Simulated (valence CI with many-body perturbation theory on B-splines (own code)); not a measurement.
E1 transitions of Ra LVII

Computed by valence CI with perturbative core correlation (CI+MBPT): four valence electrons over a frozen Dirac-Fock core [Ar] 3d10, radial functions for each j: 11 s, 11 p, 10 d, 8 f, 5 g, 2 h, with the one-electron correlation potential Σ1, the two-electron term Σ2, the three-electron term Σ3, Breit, model QED; selected CI, second order for the rest, scaled by the run's own slope (own B-spline code, finite nucleus).

The last digits are not significant, and no measured levels were compared; by estimate large intervals hold to a few tenths of a per cent, small ones and those within an open d or f shell to about a per cent. Among the levels kept, up to 450 cm⁻¹ of a level comes from second order outside the variational space, and about a tenth of that is noise between levels of different J, which matters for small intervals.

Lines 101 to 150 of 586 in falling wavelength, among levels below 1165.2 eV, chosen from the strongest by gf and those to the six lowest levels. Wavelengths and rates use the calculated energies. Electric multipoles are in the length gauge, E1 and E2 with the static RPA response of the core. Weak lines are less certain than strong ones. Lines between different terms over intervals too small for the method are left out, as are lines whose strength nearly cancels. Where a level lies close to another of its J and parity, the split of strength between their lines is uncertain. The highest levels of a list are the least certain.

Levels are named by their leading jj configuration (3d3/2^4 stands for four electrons in 3d with j = 3/2), which in mixed levels can hold well under half, so a name can repeat and another be missing. Letters in brackets count levels of one name in rising energy.

```tsv
λ vac (nm)	Upper	Lower	A (s⁻¹)	S (a.u.)
5.094	(4s 4p1/2 4p3/2 4f7/2) J=2 [b]	(4s 4p1/2 4p3/2 4d5/2) J=2 [b]	2.33e+11	7.61e-02
5.088	(4s 4p1/2 4d5/2^2) J=2 [a]	(4s 4p1/2 4p3/2 4d5/2) J=1 [c]	1.57e+11	5.10e-02
5.083	(4s 4p1/2 4p3/2 4f7/2) J=4 [d]	(4s 4p1/2 4p3/2 4d5/2) J=3 [c]	2.01e+11	1.18e-01
5.081	(4s 4p1/2 4d3/2 4d5/2) J=4 [b]	(4s 4p1/2 4p3/2 4d3/2) J=3 [c]	7.75e+10	4.52e-02
5.078	(4s 4p1/2 4p3/2 4f5/2) J=3 [d]	(4s 4p1/2 4p3/2 4d5/2) J=3 [c]	6.68e+10	3.02e-02
5.077	(4s 4p1/2 4d3/2 4d5/2) J=3 [d]	(4s 4p1/2 4p3/2 4d3/2) J=2 [d]	7.12e+10	3.22e-02
5.031	(4s 4p1/2 4p3/2 4f7/2) J=2 [a]	(4s 4p1/2 4p3/2 4d5/2) J=2 [a]	1.30e+11	4.08e-02
5.023	(4s 4p1/2 4p3/2 4f5/2) J=4 [d]	(4s 4p1/2 4p3/2 4d5/2) J=3 [a]	6.54e+10	3.68e-02
5.019	(4s 4p1/2 4d3/2 4d5/2) J=3 [b]	(4s 4p1/2 4p3/2 4d3/2) J=3 [c]	9.81e+10	4.29e-02
5.015	(4s 4p1/2 4p3/2 4d5/2) J=2 [b]	(4s 4p1/2 4p3/2^2) J=2 [b]	1.70e+11	5.30e-02
5.001	(4s 4p1/2 4p3/2 4f7/2) J=4 [c]	(4s 4p1/2 4p3/2 4d5/2) J=4 [b]	4.65e+10	2.58e-02
4.991	(4s 4p1/2 4p3/2 4f7/2) J=6	(4s 4p1/2 4p3/2 4d5/2) J=5	3.38e+11	2.70e-01
4.984	(4s 4p1/2 4d3/2 4d5/2) J=4 [b]	(4s 4p1/2 4p3/2 4d3/2) J=3 [b]	4.59e+10	2.52e-02
4.981	(4s 4p1/2 4p3/2 4f7/2) J=4 [a]	(4s 4p1/2 4p3/2 4d5/2) J=4 [a]	7.66e+10	4.20e-02
4.979	(4s 4p1/2 4p3/2 4f7/2) J=1	(4s 4p1/2 4p3/2 4d5/2) J=1 [a]	1.33e+11	2.43e-02
4.979	(4s 4p1/2 4p3/2 4f7/2) J=5 [c]	(4s 4p1/2 4p3/2 4d5/2) J=4 [b]	2.69e+11	1.80e-01
4.971	(4s 4p1/2 4d5/2^2) J=3 [a]	(4s 4p1/2 4p3/2 4d5/2) J=2 [c]	3.80e+11	1.61e-01
4.967	(4s 4p1/2 4p3/2 4f7/2) J=5 [a]	(4s 4p1/2 4p3/2 4d5/2) J=4 [a]	3.10e+11	2.06e-01
4.966	(4s^2 4p3/2 4f7/2) J=5	(4s^2 4p3/2 4d5/2) J=4	4.57e+11	3.04e-01
4.962	(4s 4p1/2 4d3/2 4d5/2) J=4 [a]	(4s 4p1/2 4p3/2 4d3/2) J=4	4.67e+10	2.53e-02
4.934	(4s 4p1/2 4d5/2^2) J=2 [a]	(4s 4p1/2 4p3/2 4d5/2) J=1 [b]	2.62e+11	7.78e-02
4.931	(4s 4p1/2 4d5/2^2) J=4 [a]	(4s 4p1/2 4p3/2 4d5/2) J=3 [c]	4.21e+11	2.24e-01
4.930	(4s 4p1/2 4p3/2 4f7/2) J=5 [b]	(4s 4p1/2 4p3/2 4d5/2) J=5	1.82e+11	1.18e-01
4.926	(4s 4p1/2 4d5/2^2) J=1 [a]	(4s 4p1/2 4p3/2 4d5/2) J=2 [d]	1.53e+11	2.71e-02
4.923	(4s^2 4p3/2 4f5/2) J=4	(4s^2 4p3/2 4d5/2) J=4	1.30e+11	6.88e-02
4.919	(4s^2 4p3/2 4f7/2) J=2	(4s^2 4p3/2 4d5/2) J=2	3.22e+11	9.47e-02
4.913	(4s 4p1/2 4d5/2^2) J=2 [b]	(4s 4p1/2 4p3/2 4d5/2) J=3 [d]	1.38e+11	4.03e-02
4.903	(4s 4p1/2 4p3/2 4f7/2) J=2 [c]	(4s 4p1/2 4p3/2 4d5/2) J=1 [a]	1.91e+11	5.56e-02
4.897	(4s 4p1/2 4p3/2 4f7/2) J=4 [d]	(4s 4p1/2 4p3/2 4d5/2) J=3 [b]	2.23e+11	1.16e-01
4.892	(4s 4p1/2 4p3/2 4f7/2) J=3 [d]	(4s 4p1/2 4p3/2 4d5/2) J=2 [b]	1.07e+11	4.33e-02
4.889	(4s 4p1/2 4p3/2 4f5/2) J=2 [d]	(4s 4p1/2 4p3/2 4d5/2) J=2 [a]	8.49e+10	2.45e-02
4.888	(4s 4p1/2 4p3/2 4f5/2) J=5	(4s 4p1/2 4p3/2 4d5/2) J=4 [a]	1.33e+11	8.46e-02
4.888	(4s 4p1/2 4d5/2^2) J=4 [b]	(4s 4p1/2 4p3/2 4d5/2) J=3 [d]	1.03e+12	5.34e-01
4.882	(4s 4p1/2 4d5/2^2) J=2 [b]	(4s 4p1/2 4p3/2 4d5/2) J=2 [c]	3.09e+11	8.88e-02
4.878	(4s 4p1/2 4d5/2^2) J=3 [b]	(4s 4p1/2 4p3/2 4d5/2) J=2 [d]	1.22e+12	4.89e-01
4.861	(4s 4p1/2 4d5/2^2) J=5	(4s 4p1/2 4p3/2 4d5/2) J=4 [c]	6.24e+11	3.89e-01
4.856	(4p1/2^2 4p3/2 4d5/2) J=2	(4p1/2^2 4p3/2^2) J=2	2.97e+11	8.38e-02
4.853	(4s^2 4d5/2^2) J=2	(4s^2 4p3/2 4d5/2) J=1	3.61e+11	1.02e-01
4.852	(4s 4p1/2 4d5/2^2) J=2 [b]	(4s 4p1/2 4p3/2 4d5/2) J=1 [c]	2.19e+11	6.17e-02
4.849	(4s 4p3/2^2 4d5/2) J=1 [a]	(4s 4p3/2^3) J=2	3.45e+11	5.82e-02
4.845	(4s^2 4d3/2 4d5/2) J=3	(4s^2 4p3/2 4d3/2) J=3	1.40e+11	5.49e-02
4.844	(4s 4p1/2 4p3/2 4d5/2) J=1 [a]	(4s 4p1/2 4p3/2^2) J=0	1.70e+11	2.86e-02
4.841	(4s 4p1/2 4d3/2 4d5/2) J=3 [b]	(4s 4p1/2 4p3/2 4d3/2) J=2 [b]	1.60e+11	6.29e-02
4.841	(4p1/2 4p3/2^3) J=2	(4s^2 4p3/2 4d5/2) J=1	2.23e+11	6.24e-02
4.841	(4s 4p1/2^2 4d5/2) J=2	(4s 4p1/2^2 4p3/2) J=1	4.39e+11	1.23e-01
4.836	(4s 4p1/2 4p3/2 4f5/2) J=1 [b]	(4s 4p1/2 4p3/2 4d3/2) J=1 [c]	1.53e+11	2.56e-02
4.832	(4s 4p1/2 4p3/2 4f7/2) J=4 [c]	(4s 4p1/2 4p3/2 4d5/2) J=3 [a]	5.18e+10	2.59e-02
4.830	(4s 4p3/2^2 4d5/2) J=3 [a]	(4s 4p3/2^3) J=2	7.42e+10	2.89e-02
4.829	(4s 4p1/2 4d5/2^2) J=1 [a]	(4s 4p1/2 4p3/2 4d5/2) J=0	3.29e+11	5.49e-02
4.827	(4s 4p1/2 4d5/2^2) J=3 [b]	(4s 4p1/2 4p3/2 4d5/2) J=3 [d]	1.68e+11	6.54e-02
```

Run time: the calculation behind this took 2.5 min (wall time) on one thread of Arm Neoverse V1. The host was shared, so the time is rough.
